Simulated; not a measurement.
Molecular dynamics of ClH3Sn

input.yaml

```yaml
crystal:
  periodic: [false, false, false]
  atoms:
    - { symbol: Sn, position_ang: [-0.374451, 0.0, 0.395223] }
    - { symbol: H, position_ang: [1.009911, 0.0, 1.612652] }
    - { symbol: Cl, position_ang: [2.38652, 0.0, 0.579407] }
    - { symbol: H, position_ang: [-0.61474, 1.378091, -0.659441] }
    - { symbol: H, position_ang: [-0.61474, -1.378091, -0.659441] }
basis:
  gaussian: { orbitals: def2-mTZVP }
hamiltonian:
  xc: revpbe
  dispersion: d4
md:
  timestep: 0.5
  n_steps: 200
  ensemble: nve
  temperature: 100.0
  initial_velocities: maxwell_boltzmann
  seed: 11771
```

Run as:

```bash
$ dft run input.yaml --threads 1 --pin off --max-ram 2048MiB --backend cpu --events-out ev --progress --plain --runs-dir out
```

It starts at the highest image of a converged band, a first-order saddle point between two minima.

Output, in part (step lines, the closing report, with atoms numbered from 0):

```
md step     0: t =     0.00 fs  T =   100.0 K  F+E_penalty+E_count = -18401.03025808 eV  E_kin = 0.038778 eV  conserved = -18400.99148008 eV  (26 SCF iters)
md step     1: t =     0.50 fs  T =    98.7 K  F+E_penalty+E_count = -18401.02975691 eV  E_kin = 0.038278 eV  conserved = -18400.99147917 eV  (28 SCF iters)
md step     2: t =     1.00 fs  T =    94.9 K  F+E_penalty+E_count = -18401.02827254 eV  E_kin = 0.036801 eV  conserved = -18400.99147195 eV  (28 SCF iters)
md step     3: t =     1.50 fs  T =    88.9 K  F+E_penalty+E_count = -18401.02592798 eV  E_kin = 0.034469 eV  conserved = -18400.99145875 eV  (28 SCF iters)
md step     4: t =     2.00 fs  T =    81.2 K  F+E_penalty+E_count = -18401.02293976 eV  E_kin = 0.031499 eV  conserved = -18400.99144074 eV  (28 SCF iters)
md step     5: t =     2.50 fs  T =    72.7 K  F+E_penalty+E_count = -18401.01959872 eV  E_kin = 0.028179 eV  conserved = -18400.99141990 eV  (28 SCF iters)
md step     6: t =     3.00 fs  T =    64.1 K  F+E_penalty+E_count = -18401.01623855 eV  E_kin = 0.024840 eV  conserved = -18400.99139880 eV  (28 SCF iters)
md step     7: t =     3.50 fs  T =    56.3 K  F+E_penalty+E_count = -18401.01319523 eV  E_kin = 0.021815 eV  conserved = -18400.99138024 eV  (28 SCF iters)
[... lines left out ...]
Total energy: -18401.80669247 eV, -676.2539227558 hartree
Atom 0 at    -0.288750     0.001381     0.375285 Å, force    -0.459408    -0.186975     2.549461 eV/Å
Atom 1 at    -0.520570    -0.041659     2.151839 Å, force     0.250959    -0.033668    -0.441934 eV/Å
Atom 2 at     2.184624    -0.004218     0.583230 Å, force    -1.076207     0.009690    -0.670873 eV/Å
Atom 3 at    -1.324557     1.390512     0.234275 Å, force     0.571518     0.277557    -0.749225 eV/Å
Atom 4 at    -1.366891    -1.363088     0.121290 Å, force     0.713137    -0.066604    -0.687429 eV/Å
Dipole moment:    -0.370225     0.006291    -0.317381 e Å
```

The steps, from the saved trajectory:

| time (fs) | T (K) | potential energy less start (eV) | conserved less start (meV/atom) |
| --- | --- | --- | --- |
| 0 | 100 | 0.000 | 0.00 |
| 3 | 64 | 0.014 | 0.02 |
| 6 | 47 | 0.021 | 0.02 |
| 9 | 71 | 0.011 | 0.01 |
| 12 | 71 | 0.011 | 0.02 |
| 15 | 139 | -0.015 | 0.03 |
| 18 | 353 | -0.098 | 0.03 |
| 21 | 711 | -0.237 | 0.05 |
| 24 | 1352 | -0.485 | 0.04 |
| 27 | 2265 | -0.840 | -0.05 |
| 30 | 2996 | -1.124 | -0.11 |
| 33 | 3238 | -1.217 | -0.11 |
| 36 | 3025 | -1.135 | -0.09 |
| 39 | 2558 | -0.953 | -0.03 |
| 42 | 2160 | -0.799 | 0.00 |
| 45 | 2027 | -0.747 | -0.01 |
| 48 | 2107 | -0.778 | 0.00 |
| 51 | 2429 | -0.903 | -0.01 |
| 54 | 2869 | -1.074 | -0.09 |
| 57 | 2960 | -1.110 | -0.12 |
| 60 | 2532 | -0.944 | -0.06 |
| 63 | 1963 | -0.722 | 0.00 |
| 66 | 1714 | -0.626 | 0.03 |
| 69 | 1974 | -0.727 | 0.01 |
| 72 | 2540 | -0.947 | -0.06 |
| 75 | 3008 | -1.128 | -0.08 |
| 78 | 3249 | -1.222 | -0.07 |
| 81 | 3288 | -1.237 | -0.09 |
| 84 | 2983 | -1.118 | -0.09 |
| 87 | 2319 | -0.861 | -0.03 |
| 90 | 1663 | -0.606 | 0.00 |
| 93 | 1237 | -0.441 | 0.03 |
| 96 | 1241 | -0.442 | 0.06 |
| 99 | 1821 | -0.667 | 0.02 |

All steps were run. The conserved energy stayed within 0.13 meV per atom of its start (net change -0.01 meV per atom), so the integration is sound. The kinetic energy rose, since the run started high on the potential surface and went downhill. A run of 0.1 ps of so small a system gives no equilibrium averages. The orbitals stay closed-shell, which can raise the energy where a bond breaks towards radicals; this wasn't checked here.

Between its relaxed ends the band would form H2–Cl3 and break Sn1–H2, Sn1–Cl3. These pairs go: H2–Cl3 1.72 → 3.13 Å, Sn1–H2 1.84 → 1.79 Å, Sn1–Cl3 2.77 → 2.48 Å. In the last frame they stand as before the step (other bonds may differ from the relaxed reactants and products). It ends as one piece, ClH3Sn. Pairs count as bonded within 1.25 times the sum of covalent radii (0.12 Å more for H–H).

Last frame:

```xyz
5
Properties=species:S:1:pos:R:3
Sn -0.289 0.001 0.375
H -0.521 -0.042 2.152
Cl 2.185 -0.004 0.583
H -1.325 1.391 0.234
H -1.367 -1.363 0.121
```

The run took 3.9 min on 1 thread of Arm Neoverse V2, with other jobs on the host, peak memory 0.11 GiB.
